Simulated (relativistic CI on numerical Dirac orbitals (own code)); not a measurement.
Sensitivity of the levels of Fl L to α and to the nuclear radius

Computed by Dirac-Coulomb-Breit CI, separate exchange-only KLI orbitals for each configuration, derivatives by finite differences, unscaled Slater integrals, QED left out (own radial code, finite nucleus).

CI space (outside the closed core [Kr] 4d10 4f14): 5s2 5p3, 5s2 5p2 5d, 5s 5p4, 5s2 5p 5d2, 5p5, 5s2 5p2 5f, 5s 5p3 5d, 5s2 5p 5f2. Levels of other configurations are missing.

With x = (α/α₀)² − 1 an excitation energy changes as ω = ω₀ + qx; K = 2q/ω₀ is the relative enhancement. Terms are leading LS components, so labels can repeat. The field-shift factor is F = δν/δ⟨r²⟩ for the transition from the lowest level.

Lowest level 5s2 5p3 2P°_3/2.

```csv
Level,ω₀ (cm⁻¹),q (cm⁻¹),F (GHz/fm²)
5s2 5p2 5d 2D_3/2,1436742,91660,401
5s2 5p2 5d 2D_5/2,1896100,513400,525
5s2 5p3 4S°_3/2,2400648,4.438e+06,-10300
5s2 5p3 2D°_5/2,2437058,4.419e+06,-10200
5s2 5p3 2P°_1/2,2490657,4.429e+06,-10200
5s 5p4 4P_5/2,3375985,4.638e+06,-41600
5s 5p4 2S_1/2,3496614,4.63e+06,-41000
5s 5p4 2P_3/2,3505619,4.599e+06,-39900
5s2 5p2 5f 2F°_5/2,3625443,530500,681
5s2 5p2 5f 2F°_7/2,3758809,627500,823
5s2 5p2 5d 4F_5/2,3834607,4.53e+06,-9850
5s2 5p2 5d 4D_1/2,3840501,4.538e+06,-9900
5s2 5p2 5d 4F_3/2,3841843,4.536e+06,-10100
```

At this charge energies of transitions that change n are usually good to better than 1 %, and those within a shell (Δn = 0) to a few per cent.

(1) Which transition from the lowest level has the largest |K|?

## Answers

(1) 5s2 5p3 4S°_3/2 at 2400648 cm⁻¹, K = 3.7.
